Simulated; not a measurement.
All-electron atom: Ra14+ in [Xe] 4f14 5d6.

All-electron calculation, non-relativistic Kohn-Sham, TPSS, spin-polarised, spherical densities, point nucleus; open shells are filled with parallel spins first (spin-orbit coupling, left out, can overturn this in heavy ions); meta-GGA in the generalised Kohn-Sham scheme; relativity is left out, which matters for an element this heavy. Program: a radial shooting solver on a logarithmic mesh with Libxc functionals.

Energy parts (eV):
total: -626921.23
kinetic: 626801.30
electron-nucleus: -1470402.00
Hartree: 227458.89
exchange-correlation: -10779.41

Orbitals (lengths in bohr, moments of r in powers of bohr; r(max) is where P^2 peaks):
orbital	occ.	eigenvalue (eV)	r(max)	<1/r>
1s down	1	-91857.88	0.01141	87.46
1s up	1	-91857.87	0.01141	87.46
2s up	1	-15962.39	0.06180	20.69
2s down	1	-15961.50	0.06180	20.69
2p up	3	-15420.89	0.04788	20.73
2p down	3	-15420.22	0.04787	20.73
3s up	1	-4126.749	0.1675	8.114
3s down	1	-4126.458	0.1675	8.115
3p up	3	-3865.524	0.1571	8.073
3p down	3	-3865.202	0.1571	8.073
3d up	5	-3379.769	0.1228	8.017
3d down	5	-3379.137	0.1228	8.017
4s up	1	-1180.749	0.3674	3.642
4s down	1	-1180.318	0.3676	3.640
4p up	3	-1062.207	0.3647	3.561
4p down	3	-1061.674	0.3648	3.560
4d up	5	-842.6732	0.3532	3.402
4d down	5	-841.8941	0.3534	3.402
4f up	7	-541.3222	0.3037	3.146
4f down	7	-540.3668	0.3038	3.148
5s up	1	-421.2212	0.7628	1.690
5s down	1	-416.2341	0.7605	1.696
5p up	3	-375.7448	0.7870	1.613
5p down	3	-370.6544	0.7848	1.617
5d up	5	-295.8848	0.8439	1.451
5d down	1	-290.8067	0.8433	1.451

The highest occupied level is 5d down at -290.81 eV. For comparison, the ionisation energy in NIST's Atomic Spectra Database is 299 eV (theoretical). In exact Kohn-Sham theory the highest level is minus the ionisation energy, but local and semilocal functionals leave it too shallow, through self-interaction and a potential that decays too fast; potentials with the right tail come closer. Summed over all electrons, <r^2> = 17.49 bohr^2, which gives a Langevin (diamagnetic) susceptibility term of -13.9 x 10^-6 cm^3/mol. The density falls to 0.001 e/bohr^3 at r = 2.06 bohr. The electron density at the nucleus is 4.911e+05 e/bohr^3. Virial ratio -V/T = 2.00019.

Run time: the run behind this took 0.22 s of wall time on one thread (processor not recorded).
